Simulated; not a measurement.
Correlation energies of `CCS[SiH2]C` by basis set

Z-matrix (Å, degrees):
```
C
C 1 1.514
H 1 1.092 2 111.4
H 1 1.091 2 110.9 3 -120.1
H 1 1.094 2 110.3 3 119.9
S 2 1.826 1 114.0 3 63.1
H 2 1.092 1 110.8 3 -179.4
H 2 1.092 1 111.5 3 -60.2
Si 6 2.131 2 100.9 1 -76.6
C 9 1.865 6 107.5 2 -171.4
H 9 1.491 6 108.6 2 -50.3
H 9 1.490 6 111.8 2 67.6
H 10 1.092 9 110.7 6 -60.2
H 10 1.093 9 110.2 6 -179.8
H 10 1.092 9 110.8 6 60.1
```

Charge 0, multiplicity 1. The structure was optimised at the PBE0-D4/def2-TZVP level. It is one conformer, not always the lowest. Frozen core, restricted reference, the Gaussian-basis code of the program. CBS rows extrapolate triple and quadruple zeta; past MP2 they add the triple-zeta difference.

| basis | HF (Eh) | MP2 corr. |
| --- | --- | --- |
| def2-TZVPP | -805.99423 | -0.83811 |
| def2-QZVPP | -806.02030 | -0.89696 |

Problem. Estimate the CCSD correlation energy and the (T) correction in each basis where they were run (hartree).

Solution. 
```csv
basis,CCSD corr.,(T)
def2-TZVPP,-0.90692,-0.03699
CBS(def2),-1.00935,as TZ
```

Wall times of runs on this molecule (15 atoms): PBE0-D4/def2-TZVPP single point, 3.5 s; MP2/def2-QZVPP single point, 6 s; PBE0-D4/def2-TZVP relaxation, 19 s. They ran on one NVIDIA H100 GPU, with 2 threads of AMD EPYC 7R13. The hosts and some GPUs were shared with other jobs. The program was a development build.
